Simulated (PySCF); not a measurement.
Isomers of C2H10O3Si2, one GFN2-xTB conformer each. Single-point energies are computed at PBE0/pcSseg-1 (PySCF, gas phase, no added dispersion term), electronic only.

Question: Rank them by PBE0/pcSseg-1 energy, lowest first (kJ/mol).
A. `[CH3:1][O:2][CH2:3][O:4][SiH2:5][O:6][SiH3:7]` with C1–O2–C3–O4 -69°, O2–C3–O4–Si5 -50°, C3–O4–Si5–O6 -178°, O4–Si5–O6–Si7 18°
B. `[CH3:1][O:2][SiH2:3][O:4][CH2:5][O:6][SiH3:7]` with C1–O2–Si3–O4 -178°, O2–Si3–O4–C5 -179°, Si3–O4–C5–O6 101°, O4–C5–O6–Si7 -42°

Answer: A (0.0), B (64.0).

GFN2-xTB itself gives, in the same order: 0.0, 13.5. Both levels put the same isomer lowest.

Question: Which frontier levels, dipoles and rotational constants go with these structures?

Answer: 
```csv
SMILES,"HOMO (eV, PBE0/pcSseg-1)",LUMO (eV),dipole (D),"A, B, C (MHz)"
COCO[SiH2]O[SiH3],-8.13,0.49,1.22,"4559, 727.1, 715.6"
CO[SiH2]OCO[SiH3],-8.05,0.21,2.44,"3885, 819.4, 731.5"
```

Time and hardware: of two timed runs behind this (PBE0/pcSseg-1 NMR shielding; inputs of 17 atoms), the shorter took 51 s of wall time and the longer 63 s, on one thread of AMD EPYC or Arm Neoverse N1. The hosts were shared with other jobs, which can slow a run.
